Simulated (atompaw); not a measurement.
Cutoff test, cerium, PAW (atompaw)

```json
{"Element": "cerium", "Generator": "atompaw 4.2.0.5", "Type": "PAW", "Functional": "PBE", "Relativity": "scalar-relativistic", "Frozen core": "[Kr] 4d10", "Valence charge": "12", "Reference configuration": "4f1 5s2 5p6 5d1 6s1 6p0 (charge +1)", "Partial waves": "5s (bound): rc 2.25 bohr; 6s (bound): rc 2.65 bohr; 5p (bound): rc 2.65 bohr; 6p (bound, empty): rc 3.00 bohr; 5d (bound): rc 3.00 bohr; 5d channel at 0.75 Ry: rc 3.00 bohr; 4f (bound): rc 1.75 bohr; 4f channel at 0.75 Ry: rc 1.75 bohr", "Local potential": "troulliermartins scheme with l = 4 at 0 Ry, radius 2.55 bohr", "Core correction": "smooth core density matched at 1.60 bohr", "Augmentation charge": "sinc compensation charge, radius 2.45 bohr; PAW radius 3.00 bohr; waves and projectors: custom polynom vanderbiltortho"}
```

The pseudo-atom Hamiltonian at the reference potential is diagonalised in spherical Bessel functions j_l(qr) that vanish at 20 bohr, with q² up to the cutoff. All-electron valence levels (Ry): 5s -3.4173, 6s -0.6240, 5p -2.1399, 6p -0.4011, 5d -0.6294, 4f -0.8294.

How do the lowest levels (Ry) of each channel move with the cutoff, and are there ghosts?

```tsv
cutoff (Ry)	s #1	s #2	p #1	p #2	p #3	d #1	d #2	f #1	f #2	Σ f·Δε (mRy)
8	-3.4156	-0.6238	-2.1284	-0.4009	-0.1324	-0.6265	-0.1644	-0.0908	0.0038	813.7
15	-3.4171	-0.6240	-2.1394	-0.4011	-0.1325	-0.6291	-0.1648	-0.0934	-0.0010	739.5
25	-3.4173	-0.6240	-2.1398	-0.4011	-0.1325	-0.6294	-0.1648	-0.6931	-0.0867	136.6
45	-3.4173	-0.6240	-2.1399	-0.4011	-0.1325	-0.6294	-0.1648	-0.8262	-0.0874	3.3
60	-3.4173	-0.6240	-2.1399	-0.4011	-0.1325	-0.6294	-0.1648	-0.8284	-0.0874	1.0
90	-3.4173	-0.6240	-2.1399	-0.4011	-0.1325	-0.6294	-0.1648	-0.8292	-0.0874	0.2
400	-3.4173	-0.6240	-2.1399	-0.4011	-0.1325	-0.6294	-0.1648	-0.8294	-0.0874	0.0
```

Result: no extra level below or beside the all-electron valence levels (s, p, d, f tested); 10 mRy is reached at 35 Ry and 1 mRy at 70 Ry.

Time and hardware: the atompaw run behind this took 10 s of wall time on one thread (processor not recorded).
